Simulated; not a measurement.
Reactions of C₄H₇Br (`CCC=CBr`).

Isolated molecules relaxed with PBE0-D4/def2-TZVP; ΔE leaves out vibrations. CCSD(T)/CBS adds triple-zeta CCSD(T) − MP2 to the extrapolated MP2 energy (def2 sets, frozen cores). This one scheme is used for every species, atoms too. Double bonds are as drawn, so ΔE can hold a change between cis and trans. Functionals use def2-TZVPP. Open shells (•) are unrestricted, without spin–orbit coupling. Spin–orbit coupling would lower the free atoms: a little for C; clearly for Br. Bonds to Br, Ge are less sure, by a few kJ/mol each and by 10 to 20 or more in all where they break to atoms, as the def2 sets lack core-valence functions. Scalar relativity is left out up to krypton. Each species was taken in one conformer, which may not be the lowest.

```tsv
reaction	CCSD(T)/CBS(def2) (kJ/mol)
`CC/C=C\Br` + H₂ → `C=CCC` + HBr	-66
`CC/C=C\Br` + `Cl[SiH2][NH][GeH3]` → `CC[N]([GeH3])[SiH2]Cl` + `C=CBr`	?
`CC/C=C\Br` + H₂ → `C=CBr` + ethane	-45
`CC/C=C\Br` → Br• + 4 C• + 7 H•	4701
`CC/C=C\Br` + H₂O → `OC/C=C/Br` + CH₄	47
`CC/C=C\Br` + `CCS` → `CCCCS` + `C=CBr`	?
`CC/C=C\Br` + H–F → `FC/C=C/Br` + CH₄	48
`CC/C=C\Br` + silanol → `[SiH3]O/C=C\Br` + ethane	46
`CC/C=C\Br` + NH₃ → `CC/C=C/N` + HBr	?
`CC/C=C\Br` → `C/C=C(\C)Br`	-11
```

(1) Fill in the missing values. (An estimate is asked.)

Largest T1 diagnostic: 0.011, for `CC[N]([GeH3])[SiH2]Cl`.

Answers

(1) The program gave: `CC/C=C\Br` + `Cl[SiH2][NH][GeH3]` → `CC[N]([GeH3])[SiH2]Cl` + `C=CBr`: +42.9 kJ/mol; `CC/C=C\Br` + `CCS` → `CCCCS` + `C=CBr`: +12.1 kJ/mol; `CC/C=C\Br` + NH₃ → `CC/C=C/N` + HBr: +5.8 kJ/mol.

Wall times of runs on species here (2 to 16 atoms): PBE0-D4/def2-TZVPP single point (20 runs), 0.05 to 5.5 s each on 2 to 4 threads, plus one NVIDIA H100 GPU for one of the runs; PBE0-D4/def2-TZVP vibrational analysis (17 runs), 0.15 s to 4.7 min each on 2 to 4 threads, plus one NVIDIA H100 GPU for one of the runs. They ran on various AMD EPYC, Arm Neoverse and Intel Xeon processors (where recorded). Some hosts and some GPUs were shared with other jobs. The program was a development build.
